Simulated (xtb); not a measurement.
xtb input (GFN1-xTB):

```bash
xtb mol.xyz --gfn 1 --opt tight --chrg 0 --uhf 1
```
mol.xyz:
```
2

Ge    -0.00000000    -0.00000000    -0.38851526
F      0.00000000     0.00000000     1.38138759
```

End of the output:

```
         :::::::::::::::::::::::::::::::::::::::::::::::::::::
         ::                     SUMMARY                     ::
         :::::::::::::::::::::::::::::::::::::::::::::::::::::
         :: total energy              -6.744568547632 Eh    ::
         :: gradient norm              0.000133690456 Eh/a0 ::
         :: HOMO-LUMO gap              0.000000000000 eV    ::
         ::.................................................::
         :: SCC energy                -6.746386445422 Eh    ::
         :: -> electrostatic           0.031177061819 Eh    ::
         :: repulsion energy           0.001980995641 Eh    ::
         :: dispersion energy         -0.000163097851 Eh    ::
         :: halogen bond corr.         0.000000000000 Eh    ::
         :: add. restraining           0.000000000000 Eh    ::
         :: total charge               0.000000000000 e     ::
         :::::::::::::::::::::::::::::::::::::::::::::::::::::

           -------------------------------------------------
          |                Property Printout                |
           -------------------------------------------------

    * Orbital Energies and Occupations

         #    Occupation            Energy/Eh            Energy/eV
      -------------------------------------------------------------
         1        2.0000           -0.7545425             -20.5321
         2        2.0000           -0.5205121             -14.1639
         3        2.0000           -0.4760703             -12.9545
         4        2.0000           -0.4760703             -12.9545
         5        2.0000           -0.4286013             -11.6628
         6        0.5000           -0.2898779              -7.8880 (HOMO)
         7        0.5000           -0.2898779              -7.8880 (LUMO)
         8                         -0.1594203              -4.3380
         9                         -0.1201265              -3.2688
        10                         -0.1201265              -3.2688
        11                         -0.0945810              -2.5737
        12                         -0.0945810              -2.5737
        13                         -0.0027374              -0.0745
      -------------------------------------------------------------
                  HL-Gap            0.0000000 Eh            0.0000 eV
             Fermi-level           -0.3245587 Eh           -8.8317 eV

  Mulliken/CM5 charges         n(s)   n(p)   n(d)
     1Ge    0.36825  0.37555   1.893  1.596  0.143
     2F    -0.36825 -0.37555   1.859  5.509  0.000

Wiberg/Mayer (AO) data.
largest (>0.10) Wiberg bond orders for each atom

 ---------------------------------------------------------------------------
     #   Z sym  total        # sym  WBO       # sym  WBO       # sym  WBO
 ---------------------------------------------------------------------------
     1  32 Ge   1.066 --     2 F    1.066
     2   9 F    1.066 --     1 Ge   1.066
 ---------------------------------------------------------------------------

Topologies differ in total number of bonds
Writing topology from bond orders to xtbtopo.mol

 dipole moment from electron density (au)
     X       Y       Z
   0.0000   0.0000  -0.8488  total (Debye):    2.157

           -------------------------------------------------
          |                Geometry Summary                 |
           -------------------------------------------------

      molecular mass/u    :       91.6259533
   center of mass at/Å    :        0.0000000       0.0000000      -0.0287304
  moments of inertia/u·Å² :        0.0000000E+00   0.4849415E+02   0.4849415E+02
rotational constants/cm⁻¹ :             Infinity   0.3476219E+00   0.3476219E+00

optimized geometry written to: xtbopt.xyz

           -------------------------------------------------
          | TOTAL ENERGY               -6.744568547632 Eh   |
          | GRADIENT NORM               0.000133690456 Eh/α |
          | HOMO-LUMO GAP               0.000000000000 eV   |
           -------------------------------------------------

------------------------------------------------------------------------
Note: The following floating-point exceptions are signalling: IEEE_DIVIDE_BY_ZERO IEEE_DENORMAL
normal termination of xtb
------------------------------------------------------------------------
 total:
 SCF:
 ANC optimizer:
```
